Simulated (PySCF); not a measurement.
Choosing a molecule for a target property.

All species are isolated and taken at one optimised geometry, non-relativistic unless stated. Electronic properties by PySCF.

Dipoles, sizes and rotational constants follow the conformer. The torsions of the flexible species, by atom-mapped SMILES:
- `[CH3:1][CH2:2][P@@H:3](=[S:4])[C:5]#[C:6][PH:7][CH3:8]`: C1–C2–P3–S4 178°
- `[CH3:1][N:2]([CH3:3])[CH2:4][CH:5]([SiH3:6])[SiH3:7]`: C1–N2–C4–C5 -152°, N2–C4–C5–Si6 34°
- `[CH3:1][S:2][CH2:3][S:4][SiH2:5][C:6]1=[CH:7][CH2:8][C@H:9]1[F:10]`: C1–S2–C3–S4 65°, S2–C3–S4–Si5 83°, C3–S4–Si5–C6 -80°, S4–Si5–C6–C7 29°
- `[CH3:1][CH2:2][CH:3]([OH:4])[CH2:5][CH3:6]`: C1–C2–C3–O4 -60°, C2–C3–C5–C6 -176°, H–O4–C3–C2 -62°
- `[CH2:1]=[CH:2][Si@@H:3]([CH2:4][CH2:5][CH3:6])[SiH2:7][CH3:8]`: C1–C2–Si3–C4 -131°, C2–Si3–C4–C5 42°, Si3–C4–C5–C6 62°, C2–Si3–Si7–C8 90°
- `[CH3:1][S@:2](=[O:3])[c:4]1[cH:5][cH:6][cH:7][cH:8][cH:9]1`: C1–S2–C4–C5 -81°
- `[O:1]=[CH:2][NH:3][C:4]1=[CH:5][SiH2:6][CH:7]=[CH:8][SiH2:9]1`: O1–C2–N3–C4 0°, C2–N3–C4–C5 180°
- `[CH2:1]=[C:2]([CH3:3])[PH2+:4][c:5]1[cH:6][cH:7][cH:8][c:9]([F:10])[cH:11]1`: C1–C2–P4–C5 6°, C2–P4–C5–C6 -101°
- `[CH2:1]=[CH:2][P@@H:3](=[S:4])/[CH:5]=[CH:6]/[PH:7][CH3:8]`: C1–C2–P3–S4 -4°, C2–P3–C5–C6 -129°, C5–C6–P7–C8 134°

The conformers of `C=CP1(=O)CCPCC1` aren't listed.

Task: Wanted: smallest rotational constant between 0.7 GHz and 0.8 GHz (GFN2-xTB) and dipole moment below 1 D (PBE0/pcSseg-1), at GFN2-xTB geometries. Which candidate meets both?
A. `CN(C)CC([SiH3])[SiH3]`
B. `CSCS[SiH2]C1=CC[C@H]1F`
C. `[P@H](=S)(C#CPC)CC`
D. `OC(CC)CC`
E. `O=CNC1=C[SiH2]C=C[SiH2]1`
F. `C[SiH2][Si@@H](C=C)CCC`
G. `C[S@](=O)c1ccccc1`

Result: F. Computed values:
```
                 species  smallest rotational constant  dipole moment
  CSCS[SiH2]C1=CC[C@H]1F                     0.387 GHz         1.88 D
      [P@H](=S)(C#CPC)CC                     0.447 GHz         3.60 D
O=CNC1=C[SiH2]C=C[SiH2]1                     0.631 GHz         3.35 D
  C[SiH2][Si@@H](C=C)CCC                     0.749 GHz         0.39 D
       C[S@](=O)c1ccccc1                     0.835 GHz         3.76 D
   CN(C)CC([SiH3])[SiH3]                     0.891 GHz         2.27 D
                OC(CC)CC                     1.673 GHz         1.56 D
```

Task: Wanted: HOMO–LUMO gap below 5.54 eV (PBE0/pcSseg-1) and HOMO energy above -7.4 eV (PBE0/pcSseg-1), at GFN2-xTB geometries. Which candidate meets both?
A. `O=P1(CCPCC1)C=C`
B. `CCC(O)CC`
C. `C(#CPC)[P@@H](CC)=S`
D. `C=C(C)[PH2+]c1cccc(F)c1`
E. `S=[P@@H](/C=C/PC)C=C`

Result: E. Computed values:
```csv
species,HOMO–LUMO gap,HOMO energy
S=[P@@H](/C=C/PC)C=C,5.48 eV,-6.74 eV
C(#CPC)[P@@H](CC)=S,5.59 eV,-6.55 eV
C=C(C)[PH2+]c1cccc(F)c1,5.87 eV,-11.44 eV
O=P1(CCPCC1)C=C,6.43 eV,-7.05 eV
CCC(O)CC,8.96 eV,-7.67 eV
```

Run times: 10 timed runs behind this (PBE0/pcSseg-1 NMR shielding; inputs of 17 to 24 atoms) took 31 to 96 s of wall time each (median 59 s), on one thread of various Arm Neoverse and Intel Xeon processors (where recorded). Some hosts were shared with other jobs, which can slow a run.
